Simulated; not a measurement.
Polarisabilities and homonuclear dispersion coefficients (atomic units). Calculated with a radial shooting solver on a logarithmic mesh with Libxc functionals: non-relativistic Kohn-Sham, LDA (Slater exchange, Perdew-Wang correlation), spin-polarised, spherical densities, point nucleus; open shells are filled with parallel spins first (spin-orbit coupling, left out, can overturn this in heavy ions). Response by self-consistent Sternheimer equations with the Hartree and adiabatic LDA kernel. For heavy and open-shell atoms this level of theory can miss by tens of per cent. "Uncoupled" leaves out the induced potential. Quadrupole and octupole values are given only where no p, d or f shell is open. The Sternheimer factor gamma scales a distant field gradient at the nucleus by 1 - gamma.

species,configuration,alpha1 (bohr^3),"alpha1, uncoupled",alpha2 (bohr^5),alpha3 (bohr^7),C6,C8,Sternheimer gamma,recommended alpha1
Kr2+,[Ar] 3d10 4s2 4p4,7.553,12.04,-,-,37.45,-,-,-
Be3+,1s1,0.01896,0.01891,0.004252,0.002468,0.001764,0.002255,0.0864,-
Nb2+,[Kr] 4d3,11.08,15.23,-,-,57.76,-,-,-
Ge3+,[Ar] 3d10 4s1,6.016,8.038,11.68,50.49,14.49,182.6,-6.92,-
B,[He] 2s2 2p1,23.96,35.68,-,-,117.7,-,-,20.5 +/- 0.1
Pd+,[Kr] 4d9,11.61,17.83,-,-,70.56,-,-,-

Recommended values: Schwerdtfeger and Nagle, table of static dipole polarisabilities (2023 update), measured or computed.

Beside tabulated values, note that relativity, absent from the non-relativistic runs, is large for the heavy elements.

Run times: 6 timed runs behind this took 0.09 to 1.3 s of wall time each (median 0.89 s), on one thread (processor not recorded).
